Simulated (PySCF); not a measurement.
From one molecule to another.

First species: C5H5N.
Numbering: `[N:1]#[C:2][CH2:3][CH:4]1[CH:5]=[CH:6]1` (hydrogens: H7, H8 on C3; H9 on C4; H10 on C5; H11 on C6)

Second species: C4H5F3SSi.
Numbering: `[F:1][C:2]([F:3])=[C:4]([F:5])[S:6][C@H:7]1[CH2:8][SiH2:9]1` (hydrogens: H10 on C7; H11, H12 on C8; H13, H14 on Si9)

Structure used (GFN2-xTB), in Å, numbered top down from 1:
```xyz
14
C4H5F3SSi angstrom
F     -1.4680    0.7233    1.6390
C     -2.1600    0.6974    0.5016
F     -3.0602    1.6783    0.4843
C     -1.9581   -0.1617   -0.4981
F     -2.7807   -0.0934   -1.5576
S     -0.7578   -1.4348   -0.6075
C      0.6071   -0.7598    0.3532
C      1.9834   -0.9184   -0.3047
Si     1.4506    0.8778   -0.1281
H      0.5403   -1.0802    1.3850
H      1.9735   -1.3729   -1.2861
H      2.7497   -1.3544    0.3213
H      0.9286    1.5394   -1.3076
H      1.9511    1.6589    0.9832
```

Levels: CAM-B3LYP/def2-SVPD for dipole moment, HOMO energy, LUMO energy, HOMO–LUMO gap, static isotropic polarisability and electronic spatial extent ⟨r²⟩ about the centre of nuclear charge; TDDFT CAM-B3LYP/def2-SVPD for lowest singlet excitation; TDA CAM-B3LYP/def2-SVPD for lowest triplet excitation (Tamm–Dancoff); GFN2-xTB for rotational constant A and rotational constant C. Geometries: GFN2-xTB. All species are isolated and taken at one optimised geometry, non-relativistic unless stated. Electronic properties by PySCF.

The conformers computed, where there is a choice (atom-mapped SMILES and torsion angles):
- `[N:1]#[C:2][CH2:3][CH:4]1[CH:5]=[CH:6]1`: C2–C3–C4–C5 85°
- `[F:1][C:2]([F:3])=[C:4]([F:5])[S:6][C@H:7]1[CH2:8][SiH2:9]1`: C2–C4–S6–C7 -31°, C4–S6–C7–C8 -135°

```
                                                         property    column X    column Y
                                                    dipole moment      4.50 D      3.00 D
                                                      HOMO energy    -9.26 eV    -7.84 eV
                                                      LUMO energy     0.52 eV     0.41 eV
                                                    HOMO–LUMO gap     9.78 eV     8.25 eV
                                        lowest singlet excitation     6.43 eV     4.93 eV
                         lowest triplet excitation (Tamm–Dancoff)     4.15 eV     4.01 eV
                                  static isotropic polarisability     57.5 au     95.8 au
electronic spatial extent ⟨r²⟩ about the centre of nuclear charge   609 bohr²  1666 bohr²
                                            rotational constant A  12.236 GHz   1.726 GHz
                                            rotational constant C   1.943 GHz   0.676 GHz
```

Q: Which column belongs to which species?

A: Column X is the first species and column Y the second. The first has 11 atoms and 42 electrons, the second 14 and 86.

Q: How does each property change from the first species to the second?

A: dipole moment -1.50 D; HOMO energy +1.42 eV; LUMO energy -0.11 eV; HOMO–LUMO gap -1.53 eV; lowest singlet excitation -1.50 eV; lowest triplet excitation (Tamm–Dancoff) -0.14 eV; static isotropic polarisability +38.3 au; electronic spatial extent ⟨r²⟩ about the centre of nuclear charge +1057 bohr²; rotational constant A -10.510 GHz; rotational constant C -1.267 GHz.

On the first: The dipole equals about 15.0 × 10⁻³⁰ C·m (1 D = 3.33564 × 10⁻³⁰ C·m). The principal polarisabilities are 45.2, 54.6 and 72.7 au; their mean is the isotropic value.

On the second: In wavenumbers S1 is 39800 cm⁻¹ (1 eV = 8065.54 cm⁻¹). No computed singlet falls in the visible range (750 to 380 nm, 1.65 to 3.26 eV); S1 lies 1.67 eV above its blue end.

Cost: of two timed runs behind this (TDDFT CAM-B3LYP/def2-SVPD; inputs of 11 to 14 atoms), the shorter needed 16 s of wall time and the longer 2.2 min, on one thread of Arm Neoverse N1 (where recorded). Some hosts were shared with other jobs, which can slow a run.
